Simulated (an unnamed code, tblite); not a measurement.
Cost and result up the ladder for fac-V(H2O)3(CN)3 (C₃H₆N₃O₃V) (16 atoms). Total charge 0; triplet. Geometry: PBE-D4/def2-SVP.

```tsv
atom	x (Å)	y (Å)	z (Å)
V1	0.0131	-0.1427	0.1932
O2	1.3495	1.4930	-0.2988
H3	2.2468	1.0952	-0.3093
H4	1.3447	2.0658	0.4986
C5	-1.4332	-1.5793	0.3186
N6	-2.3521	-2.3102	0.1780
O7	0.1235	-0.7626	-1.8821
H8	-0.5844	-1.4348	-1.9859
H9	0.9588	-1.2749	-1.9438
C10	-0.1263	0.8094	1.9946
N11	-0.2252	1.5666	2.8976
O12	-1.6460	1.1426	-0.3534
H13	-1.7899	1.7197	0.4275
H14	-2.4271	0.5479	-0.3659
C15	1.7426	-1.2141	0.3714
N16	2.8051	-1.7213	0.2600
```

The unnamed code on 4 threads of Intel Xeon 6975P-C on a shared host; xTB runs through tblite. Times are rough, summed over both states, and most runs start from the orbitals of an earlier one. PBE0-D4/def2-TZVP serves as the yardstick here, not as an exact answer. The other state is a doublet, and no other spin of it was run.

The xTB rows come from tblite. HOMO above LUMO, or a gap near zero within one spin, warns that the state may not be the lowest or that an electron is smeared out.

Raw xTB energies of ions are shifted by several eV, and xTB has no spin-polarisation term.

| level | functions | wall time | vertical IE (eV) | difference from PBE0-D4/def2-TZVP (eV) | remarks |
| --- | --- | --- | --- | --- | --- |
| GFN2-xTB | 51 | – | 13.02 | 3.12 | – |
| GFN1-xTB | 57 | – | 13.20 | 3.30 | – |
| PBE-D4/def2-TZVP (with forces) | 360 | 22 s | 8.98 | -0.92 | gap within one spin near zero (+1 doublet) |
| r2SCAN-D4/def2-TZVP | 360 | 44 s | 9.37 | -0.53 | – |
| PBE0-D4/def2-TZVP (with forces) | 360 | 80 s | 9.90 | 0.00 | – |
